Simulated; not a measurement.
Reactions of CH7FSiSn, SMILES `F[CH]([SiH3])[SnH3]`.

Calculated with an electronic-structure code (gas phase, PBE0-D4/def2-TZVP geometries, no zero-point term in ΔE). CBS: MP2 limit from def2 TZ/QZ plus the TZ coupled-cluster correction, frozen cores. This one scheme is used for every species. Elements past krypton have def2 core potentials. For Sn outer-core shells are correlated without core-valence functions, which leaves a few kJ/mol of doubt a bond. One conformer a species, not always the lowest.

(1) Order these by ΔE at CCSD(T)/CBS, lowest first. (Estimate.)
A. `F[CH]([SiH3])[SnH3]` + H₂O → `O[CH]([SiH3])[SnH3]` + H–F
B. `F[CH]([SiH3])[SnH3]` + `OB(Cl)CF` → `FCB(Cl)O[SiH3]` + `F[CH2][SnH3]`
C. `F[CH]([SiH3])[SnH3]` + `CC(F)S` → `CC(F)S[SiH3]` + `F[CH2][SnH3]`
D. `F[CH]([SiH3])[SnH3]` + `[AlH2][SH]` → `[AlH2][S][SnH3]` + `FC[SiH3]`
E. `F[CH]([SiH3])[SnH3]` + H₂ → `F[CH2][SnH3]` + SiH₄
F. `F[CH]([SiH3])[SnH3]` + `C=N` → `C=[N][SnH3]` + `FC[SiH3]`
G. `F[CH]([SiH3])[SnH3]` + H₂O → `OC(F)[SiH3]` + `[SnH4]`

Largest T1 diagnostic: 0.014, for `C=[N][SnH3]`.

## Answers

(1) B (-26.2 kcal/mol), D (-22.7 kcal/mol), C (-14.5 kcal/mol), E (-7.2 kcal/mol), F (-3.7 kcal/mol), A (-1.2 kcal/mol), G (+8.7 kcal/mol).

Wall times of runs on species here (2 to 12 atoms): PBE0-D4/def2-TZVP relaxation (18 runs), 0.15 to 74 s each; PBE0-D4/def2-TZVP vibrational analysis (15 runs), 0.15 s to 6.5 min each. They ran on 2 to 4 threads of various AMD EPYC, Arm Neoverse and Intel Xeon processors (where recorded). Some hosts were shared with other jobs. The program was a development build.
